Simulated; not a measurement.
The gradient vanishes at this geometry of C3H6Ge (point group Cs).

```xyz
10

C      2.3693     0.3745     0.1602
C      1.3149    -0.2021     0.1524
C      0.0268    -0.8512     0.1343
Ge    -1.4276     0.4468    -0.2007
H      3.3084     0.8746     0.1693
H     -0.1733    -1.3463     1.0882
H     -0.0135    -1.6149    -0.6469
H     -2.7714    -0.3040    -0.2082
H     -1.2028     1.1198    -1.5618
H     -1.4308     1.5030     0.9132
```
Charge 0, spin multiplicity 1.

Task: Is this stationary point a minimum or a saddle point for PBE0/def2-TZVP, restricted? Give the evidence from the Hessian.

Result: Minimum. Harmonic wavenumbers (cm⁻¹): 116, 126, 350, 415, 484, 514, 644, 680, 682, 801, 827, 883, 883, 990, 1163, 1172, 1438, 2147, 2168, 2173, 2229, 3065, 3112, 3484.
